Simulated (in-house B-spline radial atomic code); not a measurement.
A calculation on the xenon ion Xe⁺: its settings, and results tabulated from the run. Computed with a B-spline radial code for spherical atoms: Dirac-Kohn-Sham relativistic LDA, spherical fractional occupations, Fermi nucleus of rms radius 4.7859 fm.

Command:
```bash
python run_scf.py task.json out
```
Settings (nuclear radius in fm, mass in u):
```
Z                54
configuration    [Kr] 4d10 5s2 5p5
hamiltonian      dirac
method           lda_x_rel,vwn
spin_polarised   False
nucleus          fermi
rms_radius       4.7859
atomic_mass      131.90416
speed_of_light   137.035999084
```

Output (hartree, bohr):
```
 radial grid: 81 intervals, B-splines of order 8, outer radius 60 bohr

 iter        energy (Eh)    residual
    1       -7428.348231    3.37e-01
    2       -7429.581488    3.44e-01
    3       -7432.721430    3.14e-02
    4       -7432.765958    6.65e-03
    5       -7432.768072    3.46e-03
    6       -7432.768468    5.85e-04
    7       -7432.768475    1.67e-04
    8       -7432.768476    1.43e-05
    9       -7432.768476    7.72e-07
   10       -7432.768476    1.14e-08

 total energy                     -7432.76848
 kinetic                            7872.6075
 electron-nucleus                 -18050.0733
 Hartree                            2914.5130
 exchange-correlation               -169.8156

 first-order corrections (not in the total)
   Gaunt                             6.3993
   retardation                      -0.6633
   frequency dependence             -0.0627
   self-energy                       4.3540
   Uehling                          -0.6034
   Wichmann-Kroll                    0.0143
   recoil                            0.0207

 orbital      occ     eigenvalue          <r>       <r^2>       <1/r>       <r^4>       r_max    small
 1s1/2      2.000     -1254.9807    0.0267587 0.000971011     57.8801 2.46967e-06     0.01723  3.94e-02
 2s1/2      2.000      -195.8382     0.114535   0.0155286     13.5451 0.000416046     0.09744  8.45e-03
 2p1/2      2.000      -184.2712    0.0964317   0.0114437      13.537 0.000264014     0.07454  8.49e-03
 2p3/2      4.000      -172.4581     0.102195   0.0127224     12.4474 0.000318764     0.07942  8.05e-03
 3s1/2      2.000       -40.3588      0.30713    0.107939      4.8423   0.0177213        0.28  2.52e-03
 3p1/2      2.000       -35.5053     0.296909    0.102467     4.75878   0.0167532      0.2662  2.47e-03
 3p3/2      4.000       -33.2607     0.308568    0.110445     4.48861   0.0193681       0.277  2.35e-03
 3d3/2      4.000       -24.6438     0.279079   0.0921999     4.35036   0.0155088      0.2241  2.23e-03
 3d5/2      6.000       -24.1670     0.282759   0.0945021     4.28094    0.016231      0.2272  2.20e-03
 4s1/2      2.000        -7.5792     0.718057    0.582818      1.9677     0.49953      0.6623  7.40e-04
 4p1/2      2.000        -5.8542     0.746648    0.635515      1.8604    0.613289      0.6774  6.78e-04
 4p3/2      4.000        -5.4020     0.774839    0.684218      1.7712    0.711347      0.7019  6.38e-04
 4d3/2      4.000        -2.5972     0.870699    0.885589      1.5284     1.32678      0.7437  4.96e-04
 4d5/2      6.000        -2.5240     0.881675    0.908057     1.50601     1.39629      0.7522  4.85e-04
 5s1/2      2.000        -1.0745       1.8222      3.7469    0.722442     21.1901       1.609  1.39e-04
 5p1/2      1.667        -0.6669      2.12123     5.12757    0.614345     41.5669       1.814  1.02e-04
 5p3/2      3.333        -0.6150      2.21688     5.60022    0.584376     49.6119       1.893  9.40e-05
```


For the Dirac Hamiltonian the kinetic term is c α·p + (β - 1)c².

Time and hardware: the run behind this took 1.4 s of wall time on one thread (processor not recorded).
